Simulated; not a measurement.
Results of a calculation; reference values are marked as such.
Species: Cm LIV. Configuration: [Kr] 4d7.

Code: a radial shooting solver on a logarithmic mesh with Libxc functionals. Model: scalar-relativistic Kohn-Sham, LB94 model potential, spin-polarised, spherical densities, finite nucleus; open shells are filled with parallel spins first (spin-orbit coupling, left out, can overturn this in heavy ions); Fermi nuclear charge, rms radius 5.8153 fm.

Energy parts (eV):
kinetic: 961446.58
electron-nucleus: -1903088.48
Hartree: 159095.39
(The LB94 potential has no energy functional, so no total or exchange-correlation energy is given.)

Orbitals (lengths in bohr, moments of r in powers of bohr):
orbital,occ.,eigenvalue (eV),<r^2>,<1/r>,<r^4>
1s up,1,-131854.0,0.0002310,132.7,1.548e-07
1s down,1,-131854.2,0.0002310,132.7,1.548e-07
2s up,1,-27327.53,0.003428,31.33,0.00002070
2s down,1,-27326.19,0.003428,31.34,0.00002069
2p up,3,-22869.83,0.003135,25.56,0.00001966
2p down,3,-22868.76,0.003134,25.56,0.00001965
3s up,1,-9003.530,0.02161,11.61,0.0006996
3s down,1,-9002.101,0.02162,11.60,0.0007001
3p up,3,-7770.371,0.02336,10.01,0.0008451
3p down,3,-7769.211,0.02337,10.00,0.0008455
3d up,5,-6787.856,0.01938,9.234,0.0006419
3d down,5,-6785.090,0.01940,9.230,0.0006427
4s up,1,-4068.479,0.08805,5.468,0.01081
4s down,1,-4062.264,0.08795,5.476,0.01079
4p up,3,-3627.050,0.09914,4.856,0.01385
4p down,3,-3620.287,0.09907,4.861,0.01384
4d up,5,-3239.828,0.09959,4.504,0.01447
4d down,2,-3233.525,0.09948,4.510,0.01446

The highest occupied level is 4d down at -3233.5 eV. The density falls to 0.001 e/bohr^3 at r = 0.83 bohr. Summed over all electrons, <r^2> = 1.871 bohr^2, which gives a Langevin (diamagnetic) susceptibility term of -1.48 x 10^-6 cm^3/mol. The spin density at the nucleus is -84.9 e/bohr^3 (1s 12.4, 2s -134.2, 3s 196.5, 4s -159.5). The electron density at the nucleus is 9.66e+06 e/bohr^3 (large components only).

Cost: the run behind this took 0.17 s of wall time on one thread (processor not recorded).
